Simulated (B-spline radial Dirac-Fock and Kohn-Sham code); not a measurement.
System: the Rn atom in the configuration [Xe] 4f14 5d10 6s2 6p6. Calculated with a B-spline atomic structure program, using independent-particle photoionisation in a Dirac-Hartree-Slater potential with a Latter tail, all multipoles, thresholds from Dirac-Fock ΔSCF.

Problem. Which of the sources Mg Kα (1253.6 eV), Al Kα (taken as 1486.9 eV), Ag Lα (2984.4 eV), Cr Kα (5414.7 eV), Cu Kα (8047.8 eV), Ga Kα (9251.7 eV), Mo Kα (17479.3 eV), Ag Kα (22162.9 eV) can ionise the 3d3/2 level, and how does the cross section change among them?

Solution. The computed threshold is 3021.0 eV, above Mg Kα, Al Kα, Ag Lα; the others can ionise it. Cross sections: Cr Kα 49.8 kb, Cu Kα 15.0 kb, Ga Kα 9.67 kb, Mo Kα 1.16 kb, Ag Kα 0.506 kb. From the first to the last it falls by a factor of 98.
